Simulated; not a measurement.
Calculated with an electronic-structure code (gas phase, PBE0-D4/def2-TZVP geometries, no zero-point term in ΔE). CBS: MP2 limit from def2 TZ/QZ plus the TZ coupled-cluster correction, frozen cores. This one scheme is used for every species. DFT in def2-TZVPP. B3LYP here is the variant with VWN-RPA as its local correlation; programs differ in this. Each species was taken in one conformer, which may not be the lowest.

Reaction (substitution at a C–C bond): `CC(=N)BO` + CH₃SH → `CSC(=N)BO` + CH₄

Is it downhill or uphill in electronic energy at CCSD(T)/CBS, and by how much? (Best estimate.)

Computed: Downhill: ΔE = -34.1 kJ/mol.

What do these levels give: r2SCAN-D4, ωB97M-V, PBE0, B3LYP, MP2/def2-TZVPP, CCSD(T)/def2-TZVPP? (Best estimate.)

Computed: r2SCAN-D4 -49.9, ωB97M-V -34.1, PBE0 -37.9, B3LYP -33.8, MP2/def2-TZVPP -40.1, CCSD(T)/def2-TZVPP -32.2 kJ/mol.

Largest T1 diagnostic among the species: 0.015.

From PBE to PBE0 (25 % exact exchange), in def2-TZVPP and without D4, ΔE moves by +9.9 kJ/mol. In def2-TZVPP, CCSD(T) changes the Hartree–Fock value by −26.9 kJ/mol (the triples alone add −7.8 kJ/mol) and MP2 changes it by −34.8 kJ/mol. The D4 term adds −7.0 kJ/mol with B3LYP and −3.9 kJ/mol with PBE0; it sums over pairs of atoms, weighted by their polarisabilities, and B3LYP, whose exchange is more repulsive, gets the larger term.

Wall-clock times of runs on species here (5 to 12 atoms): B97M-V/def2-TZVPP single point (3 runs), 0.9 to 8 s each; CCSD(T)/def2-TZVPP single point (4 runs), 0.55 s to 2.9 min each. They ran on 2 to 4 threads of various Arm Neoverse and Intel Xeon processors (where recorded). Some hosts were shared with other jobs. The program was a development build.
